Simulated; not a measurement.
Reactions of CH₅GeNO, SMILES `O=C[NH][GeH3]`.

Computed with an electronic-structure code on PBE0-D4/def2-TZVP structures; ΔE is electronic, products minus reactants. CCSD(T)/CBS is the MP2 limit (def2-TZVPP, def2-QZVPP) plus CCSD(T) − MP2 in def2-TZVPP, frozen cores. This one scheme is used for every species, atoms too. DFT in def2-TZVPP. Open shells (•) are unrestricted, without spin–orbit coupling. Spin–orbit coupling would lower the free atoms: a little for C, O; clearly for Ge. Elements past krypton have def2 core potentials. For Ge, Sn outer-core shells are correlated without core-valence functions, so the limit isn't a true one: a few kJ/mol of doubt a bond, and 10 to 20 or more in all where bonds break to atoms. Scalar relativity is left out up to krypton. One conformer a species, not always the lowest.

```csv
reaction,B2PLYP (eV),CCSD/CBS(def2) (eV),CCSD(T)/CBS(def2) (eV)
`O=C[NH][GeH3]` + `BSC(F)[SiH3]` → `BS[CH](F)[GeH3]` + `O=CN[SiH3]`,-0.28,-0.30,-0.30
`O=C[NH][GeH3]` → `NC=O` + `[GeH2]`,1.82,1.88,1.93
`O=C[NH][GeH3]` → `C[O][Ge][NH2]`,-0.57,-0.65,-0.63
`O=C[NH][GeH3]` + `NC(=O)S` → `O=C(S)[NH][GeH3]` + `NC=O`,-0.11,-0.10,-0.10
`O=C[NH][GeH3]` + acetylene → `C#[C][GeH3]` + `NC=O`,-0.04,-0.01,0.00
`O=C[NH][GeH3]` + NH₃ → `[NH2][GeH3]` + `NC=O`,0.18,0.22,0.23
`O=C[NH][GeH3]` → C• + Ge• + 5 H• + N• + O•,32.42,32.15,32.76
`O=C[NH][GeH3]` + `[SiH3]N[SiH3]` → `[SiH3][N]([SiH3])[GeH3]` + `NC=O`,0.06,0.03,0.02
`O=C[NH][GeH3]` → `[NH2][GeH2][CH]=O`,0.88,0.81,0.82
`O=C[NH][GeH3]` + `[F][SnH]([SiH3])[Cl]` → `[F][SnH]([Cl])[GeH3]` + `O=CN[SiH3]`,-0.57,-0.58,-0.57
```

Largest T1 diagnostic: 0.016, for `NC=O`.

Wall times of runs on species here (3 to 13 atoms): PBE0-D4/def2-TZVPP single point (18 runs), 0.3 to 5 s each; MP2/def2-QZVPP single point (13 runs), 8 to 39 s each; PBE0-D4/def2-TZVP relaxation (18 runs), 1.9 s to 2.6 min each; PBE0-D4/def2-TZVP vibrational analysis (16 runs), 3 s to 4 min each. They ran on 2 to 4 threads of various AMD EPYC and Arm Neoverse processors (where recorded). Some hosts were shared, and the program was a development build.
